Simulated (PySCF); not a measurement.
Cl2Sr (SMILES [Cl][Sr][Cl]), singlet, geometry from GFN2-xTB (such geometries of metal compounds can be far from the true shape) (core potentials on Sr); B3LYP/def2-SV(P) (PySCF).

A correct input:

The PySCF input:
```python
from pyscf import gto, scf, dft

mol = gto.M(
    atom='''
Sr    0.29122395   -0.61094818    0.12088586
Cl    1.08031446    1.07365832   -1.54654975
Cl   -1.73128564    0.29199055    1.27633429
''',
    basis='def2-sv(p)',
    ecp={'Sr': 'def2-sv(p)'},
    verbose=4,
)

mf = dft.RKS(mol)
mf.xc = 'b3lyp'
mf.kernel()
mf.analyze()
```

It converges to -951.02573 Eh.

Edit:
```diff
-Cl    1.08031446    1.07365832   -1.54654975
+Cl    1,08031446    1.07365832   -1.54654975
```

**Question.** Predict the outcome of the edited job.

**Answer.** A coordinate of atom 2 has a decimal comma. PySCF takes the comma as a separator and puts this Cl at (1.0, 8031446, 1.07366) Å, far from the rest of the molecule. For that geometry the run doesn't converge: `SCF not converged.`.

Edit:
```diff
 mf = dft.RKS(mol)
-mf.xc = 'b3lyp'
+mf.xc = 'bl3yp'
 mf.kernel()
```

**Question.** What does the program do after this edit?

**Answer.** The functional is misspelt as bl3yp. The program stops before any SCF cycle: `KeyError: "LibXCFunctional: name 'BL3YP' not found."`.

Edit:
```diff
 ''',
-    basis='def2-sv(p)',
-    ecp={'Sr': 'def2-sv(p)'},
+    basis='6-311g**',
 )
```

**Question.** What happens when this is run?

**Answer.** 6-311G** has no functions for one of the elements. The program stops before any SCF cycle: `pyscf.lib.exceptions.BasisNotFoundError: Basis set not found for Sr in 6-311g**`.

Edit:
```diff
 mf.xc = 'b3lyp'
+mf.disp = 'd3-bj'
 mf.kernel()
```

**Question.** Predict the outcome of the edited job.

**Answer.** The dispersion key is misspelt. The program stops before any SCF cycle: `ValueError: Unknown dispersion version d3-bj.`.
